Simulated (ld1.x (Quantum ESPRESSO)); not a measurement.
**Cutoff test, boron, RRKJ**

```
Element                 : boron (B)
Generator               : ld1.x (Quantum ESPRESSO) 7.5
Type                    : norm-conserving RRKJ (Kleinman–Bylander form)
Functional              : PBEsol
Relativity              : scalar-relativistic
Frozen core             : [He]
Valence charge          : 3
Reference configuration : 2s2 2p1
Partial waves           : 2s (bound): rc 1.45 bohr; 2p (bound): rc 3.95 bohr
Local potential         : the p channel
Core correction         : a·sin(br)/r model core, default radius (core density twice the valence density)
rho0                    : 0.005
```

The pseudo-atom Hamiltonian at the reference potential is diagonalised in spherical Bessel functions j_l(qr) that vanish at 20 bohr, with q² up to the cutoff. All-electron valence levels (Ry): 2s -0.6880, 2p -0.2613.

Task: How do the lowest levels (Ry) of each channel move with the cutoff, and are there ghosts?

Result:

```
cutoff (Ry)     s #1     p #1    p #2    d #1    d #2    f #1    f #2  Σ f·Δε (mRy)
          8  -0.6090  -0.2576  0.0319  0.0672  0.1645  0.1132  0.2455         161.9
         12  -0.6379  -0.2612  0.0317  0.0672  0.1645  0.1132  0.2455         100.3
         15  -0.6514  -0.2612  0.0316  0.0672  0.1645  0.1132  0.2455          73.3
         21  -0.6747  -0.2613  0.0316  0.0672  0.1645  0.1132  0.2455          26.7
         25  -0.6799  -0.2613  0.0316  0.0672  0.1645  0.1132  0.2455          16.3
         35  -0.6867  -0.2613  0.0316  0.0672  0.1645  0.1132  0.2455           2.6
         40  -0.6876  -0.2613  0.0316  0.0672  0.1645  0.1132  0.2455           0.8
         50  -0.6880  -0.2613  0.0316  0.0672  0.1645  0.1132  0.2455           0.1
        400  -0.6880  -0.2613  0.0316  0.0672  0.1645  0.1132  0.2455           0.0
```

Result: no extra level below or beside the all-electron valence levels (s, p, d, f tested); 10 mRy is reached at 30 Ry and 1 mRy at 40 Ry.

Its largest configuration-test error is +601 meV.

The run behind this needed 0.62 s of wall time on one thread (processor not recorded).
